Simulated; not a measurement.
Isolated molecules relaxed with PBE0-D4/def2-TZVP; ΔE leaves out vibrations. CCSD(T)/CBS is the MP2 limit (def2-TZVPP, def2-QZVPP) plus CCSD(T) − MP2 in def2-TZVPP, frozen cores. DFT in def2-TZVPP. B3LYP here is the variant with VWN-RPA as its local correlation; programs differ in this. HSE06 is defined as in plane-wave codes. For Ga outer-core shells are correlated without core-valence functions, which leaves a few kJ/mol of doubt a bond. Scalar relativity is left out up to krypton. Each species was taken in one conformer, which may not be the lowest.

`P[SiH2][GaH2]` + `C#C[SiH3]` → `C#C[SiH2]P` + `[SiH3][GaH2]`  (formal exchange of groups at a P–Si bond)

(1) Is it downhill or uphill in electronic energy at CCSD(T)/CBS, and by how much? (An estimate is asked.)

(2) What do these levels give: PBE0-D4, B3LYP-D4, ωB97X-V, PBE-QIDH, BLYP, PBE0, r2SCANh, HSE06, CCSD(T)/def2-SVP, MP2/def2-TZVPP, MP2/CBS(def2), CCSD/CBS(def2)? (Estimate.)

Largest T1 diagnostic among the species: 0.014.

Answers

(1) The program gave: Nearly level: ΔE = +0.02 eV.

(2) Computed: PBE0-D4 0.01, B3LYP-D4 0.02, ωB97X-V 0.01, PBE-QIDH 0.02, BLYP 0.00, PBE0 0.01, r2SCANh 0.01, HSE06 0.01, CCSD(T)/def2-SVP 0.02, MP2/def2-TZVPP 0.02, MP2/CBS(def2) 0.03, CCSD/CBS(def2) 0.02 eV.

Leaving LDA and LC-ωPBE aside and taking each functional with its dispersion term where it has one, the values, not all of them listed here, spread over 0.04 eV, from B97M-V to BHLYP-D4.

Wall-clock times of runs on species here (7 to 9 atoms): CCSD(T)/def2-SVP single point (4 runs), 0.6 to 3.9 s each; LC-wPBE/def2-TZVPP single point (3 runs), 1.4 to 3.5 s each; MP2/def2-QZVPP single point (4 runs), 4.9 to 26 s each; PBE0-D4/def2-TZVP vibrational analysis (4 runs), 29 s to 2.7 min each. They ran on 2 threads of Arm Neoverse V1 or Arm Neoverse V2 (where recorded). Some hosts were shared with other jobs. The program was a development build.
